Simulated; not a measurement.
## A barrier at the coupled-cluster level

Start structure (C2H9BO, closed shell), relaxed at PBE0-D4/def2-TZVP:

```tsv
atom	x (Å)	y (Å)	z (Å)
B1	-0.3746	0.2545	-0.2615
H2	-1.0910	0.8148	-1.0632
C3	0.9591	1.0466	0.1236
C4	-1.1178	-0.5323	0.9051
H5	0.6946	-0.6465	-2.0130
O6	0.1928	-1.0519	-1.2962
H7	0.6895	1.9169	0.7324
H8	1.6598	0.4582	0.7314
H9	1.5125	1.4451	-0.7356
H10	-1.5681	0.1926	1.5923
H11	-0.4441	-1.1475	1.5172
H12	-1.9305	-1.1727	0.5498
H13	0.8181	-1.5778	-0.7822
```

The step: C₂H₇B ([CH3][BH][CH3]) + H₂O → C₂H₇BO ([CH3][B]([CH3])[OH]) + H₂; bonds formed: H2–H5; dative contacts that become bonds: B1–O6; bonds broken: B1–H2, H5–O6. Program: an electronic-structure code. Basis: def2-TZVPP and def2-QZVPP. Cores are frozen in the correlated methods. Extrapolation: Hartree–Fock as exp(−7.88 √X), correlation as X^−2.97. Energies below are by CCSD(T) at an estimated basis limit (MP2 extrapolated from triple and quadruple zeta, plus CCSD(T) − MP2 in triple zeta).

Problem. What are the electronic barrier and the energy of the step, from the start structure to the end structure? (To be estimated.)

Solution. The calculation gives: Barrier 91.3 kJ/mol; step energy -96.7 kJ/mol (downhill); reverse barrier, their difference, 188.0 kJ/mol. Barrier and step energy count from the start structure, the reverse barrier from the end structure.

The saddle point: One imaginary mode of 1287i cm⁻¹.
```json
{"pair": "B1–O6", "start (Å)": "1.76", "saddle (Å)": "1.60", "end (Å)": "1.36"}
{"pair": "H2–H5", "start (Å)": "2.50", "saddle (Å)": "1.03", "end (Å)": "0.75"}
{"pair": "B1–H2", "start (Å)": "1.21", "saddle (Å)": "1.36", "end (Å)": "4.30"}
{"pair": "H5–O6", "start (Å)": "0.96", "saddle (Å)": "1.24", "end (Å)": "2.62"}
```

Zero-point energy (harmonic, PBE0-D4): ZPE is 294.1 kJ/mol at the start and 284.1 kJ/mol at the saddle, so the barrier goes from 91.3 to 81.3 kJ/mol.

T1 diagnostic: at most 0.012.

The step is the kind of ligand exchange by which a precursor binds to a hydroxyl group, or is hydrolysed, in atomic layer deposition of oxides.

Labels in which every atom is bracketed show which atoms are joined, not bond orders.

For scale, one of the runs: CCSD(T)/def2-TZVPP, 250 basis functions, launched by `dft run in.yaml --threads 4 --pin off --events-out ev --progress --plain --max-ram 9574MiB`. Time: 110 s of wall clock on 4 CPU threads of an Arm Neoverse V1; the host was shared. Peak host memory: 5.6 GiB.
